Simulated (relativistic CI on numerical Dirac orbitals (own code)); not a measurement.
**Sensitivity of the levels of Ds XXXI to α and to the nuclear radius**

Calculated at this level of theory: Dirac-Coulomb-Breit CI, separate exchange-only KLI orbitals for each configuration, derivatives by finite differences, unscaled Slater integrals, QED left out (own radial code, finite nucleus).

Configuration list (outside the closed core [Xe] 4f14): 5d10 5f 6s, 5d10 5f2, 5d10 6s2, 5d10 5f 6p, 5d10 6s 6p, 5d10 5f 6d, 5d9 5f2 6s, 5d10 6p2. Levels of other configurations are missing.

With x = (α/α₀)² − 1 an excitation energy changes as ω = ω₀ + qx; K = 2q/ω₀ is the relative enhancement. Terms are leading LS components, so labels can repeat. The field-shift factor is F = δν/δ⟨r²⟩ for the transition from the lowest level.

Lowest level 5d10 5f2 3H_4.

| Level | ω₀ (cm⁻¹) | q (cm⁻¹) | F (GHz/fm²) |
| --- | --- | --- | --- |
| 5d10 5f2 3F_2 | 17191 | 307.3 | 5.85 |
| 5d10 5f2 3H_5 | 58799 | 51820 | 32.3 |
| 5d10 5f2 3P_0 | 63555 | -6304 | 68.8 |
| 5d10 5f2 1G_4 | 67920 | 49970 | 36 |
| 5d10 5f2 3F_3 | 68799 | 51170 | 35.3 |
| 5d10 5f2 1I_6 | 89719 | 58380 | 41 |
| 5d10 5f2 3P_2 | 93217 | 49390 | 39.9 |
| 5d10 5f2 3P_1 | 105232 | 49950 | 44 |
| 5d10 5f 6s 3F°_2 | 120565 | -1.438e+06 | 9370 |
| 5d10 5f 6s 3F°_3 | 126464 | -1.433e+06 | 9340 |
| 5d10 5f2 3F_4 | 131096 | 103000 | 68.3 |
| 5d10 5f2 3H_6 | 132853 | 95090 | 64.3 |
| 5d10 5f2 3P_2 | 158447 | 100300 | 74.6 |
| 5d10 5f 6s 3F°_4 | 182592 | -1.386e+06 | 9410 |
| 5d10 5f 6s 1F°_3 | 193222 | -1.377e+06 | 9340 |
| 5d10 5f2 1S_0 | 202931 | -342300 | 2400 |
| 5d10 6s2 1S_0 | 260735 | -2.443e+06 | 16400 |
| 5d10 5f 6p 3G_3 | 506413 | -1.329e+06 | 2110 |
| 5d10 5f 6p 3F_2 | 519175 | -1.313e+06 | 2090 |
| 5d10 5f 6p 3D_3 | 573773 | -1.27e+06 | 2140 |
| 5d10 5f 6p 3G_4 | 580337 | -1.264e+06 | 2120 |
| 5d10 6s 6p 3P°_0 | 603329 | -2.784e+06 | 11500 |
| 5d10 6s 6p 3P°_1 | 637006 | -2.77e+06 | 11500 |

At this charge transitions that keep the count of f electrons are usually good to a few per cent. Terms inside the open d or f shell come out 10 to 20 % too wide with unscaled integrals. Levels that differ in their count of f electrons can be misplaced by several ten thousand cm⁻¹, since the correlation energy of f electrons is missing or only estimated; rates across such gaps can be off by orders of magnitude.

(1) Which transition from the lowest level has the largest |K|?

## Answers

(1) 5d10 5f 6s 3F°_2 at 120565 cm⁻¹, K = -23.9.
